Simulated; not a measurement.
B III, configuration [He] 2s1 (the NIST ground configuration).

Method: Dirac Kohn-Sham, SOGGA, spin-unpolarised, spherical densities, point nucleus; computed with a radial shooting solver on a logarithmic mesh with Libxc functionals.

Energy parts (eV):
part                     energy
total                  -631.849
kinetic                 630.660
electron-nucleus      -1385.034
Hartree                 205.406
exchange-correlation    -82.881

Orbitals (lengths in bohr, moments of r in powers of bohr; r(max) is where P^2 peaks):
| orbital | occ. | eigenvalue (eV) | <r^2> | <r^4> | <r> | r(max) | small-component weight |
|---|---|---|---|---|---|---|---|
| 1s1/2 | 2 | -209.8016 | 0.1467 | 0.05708 | 0.3289 | 0.2109 | 2.88e-04 |
| 2s1/2 | 1 | -31.1728 | 3.183 | 17.37 | 1.648 | 1.382 | 4.00e-05 |

The highest occupied level is 2s1/2 at -31.173 eV. The density falls to 0.001 e/bohr^3 at r = 2.88 bohr. For comparison, the ionisation energy in NIST's Atomic Spectra Database is 37.931 eV (measured). In exact Kohn-Sham theory the highest level is minus the ionisation energy, but local and semilocal functionals leave it too shallow, through self-interaction and a potential that decays too fast; potentials with the right tail come closer.

Beside tabulated values, note that spin-unpolarised runs miss the spin-polarisation part of the exchange energy of open shells.

The run behind this took 0.07 s of wall time on one thread (processor not recorded).
